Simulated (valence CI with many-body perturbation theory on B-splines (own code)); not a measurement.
Questions on Md XXXIX

Calculated by relativistic CI+MBPT: three valence electrons over a frozen Dirac-Fock core [Kr] 4d10 4f14, radial functions for each j: 11 s, 11 p, 10 d, 8 f, 5 g, 2 h, with the one-electron correlation potential Σ1, the two-electron term Σ2, the three-electron term Σ3, Breit, model QED; selected CI, second order for the rest, scaled by the run's own slope (own B-spline code, finite nucleus).

No measured spectrum was set against this ion. As an estimate, large intervals hold to a few tenths of a per cent, small ones and those within an open d or f shell to about a per cent. The list stops below the first excitations out of the core.

Levels are named by their leading jj configuration (3d3/2^4 stands for four electrons in 3d with j = 3/2), which in mixed levels can hold well under half, so a name can repeat and another be missing.

Rates and lifetimes use the calculated energies. Strong lines usually hold to 10 to 20 %, long lifetimes can be off by a factor of two.

Question: What is the ground level?

Answer: (5s^2 5p1/2) J=1/2, composition 100 % 5s2 5p 2P°, g = 0.660.

Question: Among levels below 267.70 eV, which E1 lines absorb most strongly from the ground level?

Answer: to (5s 5p1/2 5p3/2) J=3/2 at 5.470 nm, f = 0.812; to (5s 5p1/2 5p3/2) J=1/2 at 5.453 nm, f = 0.630; to (5s 5p1/2^2) J=1/2 at 14.24 nm, f = 0.129.

Question: What is the ionisation energy?

Answer: 1498.6 eV; NIST lists 1480 ± 70 eV (theoretical).

Question: How well does LS coupling describe the low levels?

Answer: Among the lowest 7 levels the leading LS term, summed over configurations, holds 76 % on average. For single configurations the figures are 76 % in LS and 99 % in jj coupling. Terms mix most in the J = 1/2 level at 87.09 eV, where the leading one holds 51 %.

Question: Where does the other parity begin?

Answer: At (5s 5p1/2^2) J=1/2, 87.09 eV.

A run of the calculation behind this took 1.7 min on one thread of Arm Neoverse V1. The host was shared with other jobs, which can slow a run.
